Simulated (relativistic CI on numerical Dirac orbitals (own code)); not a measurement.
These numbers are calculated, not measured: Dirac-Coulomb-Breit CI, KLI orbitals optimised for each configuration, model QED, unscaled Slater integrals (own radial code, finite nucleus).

The strongest absorption lines from the ground level of an ion, among the configurations computed and to levels below about 1010 eV (vacuum wavelength in Å, gf): 19.528 (0.12), 19.919 (5.4), 20.104 (3.2), 21.205 (0.96), 22.748 (0.23), 22.787 (0.33), 23.040 (0.29), 23.235 (0.05).

**Question.** Which ion is it?
A. Lv⁷⁹⁺
B. Rf⁶⁵⁺
C. Lv⁷⁷⁺
D. Ds⁷¹⁺

**Answer.** C. Lv⁷⁷⁺ has 39 electrons and the ground level 4s²4p⁶4d³ ²D3/2; the strongest line goes to 4s²4p⁶4d²4f ²F°5/2. The pattern of lines fixes the number of electrons, and along that sequence the line energies rise steadily with the charge (about as its square where n changes within one kind of shell, about linearly where n is kept but much faster in heavy ions where fine structure, which grows about as Z⁴, sets the gap, and irregularly where shells cross), which fixes Z. Configurations outside the model, such as inner-shell arrays, can give stronger lines. At this charge energies of transitions that change n are usually good to better than 1 %, and those within a shell (Δn = 0) to a few per cent.

LS names give the leading component of a level, which can be under half, so a name can repeat, a term be missing and a line seem to break the LS rules.

The run behind this took 2.1 s on one thread of Intel Xeon Platinum 8375C (Ice Lake). The host was shared with other jobs, which can slow a run.
